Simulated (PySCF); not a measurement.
Saddle point of CH$_{3}$BF$_{2}$O, singlet (BHF₂ ([F][BH][F]) + CH₂O ([CH2][O]) → CH₃BF₂O ([CH3][O][B]([F])[F]); bonds formed: H2–C6; dative contacts that become bonds: B1–O5; bonds broken: B1–H2), PBE0-D4/def2-TZVP structure:

B1  (-0.096, -0.958, -0.032)
H2  (1.022, -0.420, -0.204)
F3  (-0.620, -1.477, -1.142)
F4  (-0.212, -1.601, 1.130)
O5  (-1.090, 0.549, 0.230)
C6  (0.018, 1.078, 0.053)
H7  (0.322, 1.459, -0.936)
H8  (0.658, 1.370, 0.901)
(Å)

Energies are electronic, without zero-point energy. Barriers and step energies count from the start structure reached by relaxing down the imaginary mode; all methods use the PBE0-D4 structures, on which another method's saddle can fall below an end. Program: PySCF 2.14 with density fitting (its default auxiliary sets; JK sets also for MP2 and CCSD(T)). Basis: def2-TZVPP, with def2-QZVPP for the basis limit. Cores are frozen in the correlated methods. B3LYP uses VWN-RPA correlation. Extrapolation: Hartree–Fock as exp(−7.88 √X), correlation as X^−2.97.

| method | barrier (kJ/mol) | step energy (kJ/mol) |
| --- | --- | --- |
| SPW92 | ? | -222.2 |
| PBE-D4 | 84.2 | -202.2 |
| r2SCAN-D4 | 87.9 | -211.2 |
| PBE0-D4 | 90.2 | -216.2 |
| B3LYP-D4 | 102.2 | -205.2 |
| BHLYP-D4 | 109.4 | -217.4 |
| wB97M-V | ? | -206.6 |
| HF | 122.3 | -215.8 |
| MP2 | ? | -207.6 |
| CCSD | 113.9 | -207.3 |
| CCSD(T) | 110.8 | -201.9 |

Fill in the withheld barriers. (An estimate is asked for; the value comes from the calculation.)

The calculation gives: wB97M-V 101.5; MP2 110.0; SPW92 76.4 kJ/mol. Each is the energy of the saddle less that of the start structure, by the same method.

For comparison, the barrier by CCSD(T) at an estimated basis limit (MP2 extrapolated from triple and quadruple zeta, plus CCSD(T) − MP2 in triple zeta) is 110.3 kJ/mol.

T1 diagnostic: at most 0.016.

Labels in which every atom is bracketed show which atoms are joined, not bond orders.

For scale, one of the runs: CCSD(T)/def2-TZVPP, 197 basis functions, launched by `OMP_NUM_THREADS=4 python run.py`. The run took 12 min on 4 CPU threads of an Intel Xeon (shared host), with 3.1 GiB of host memory at its peak.
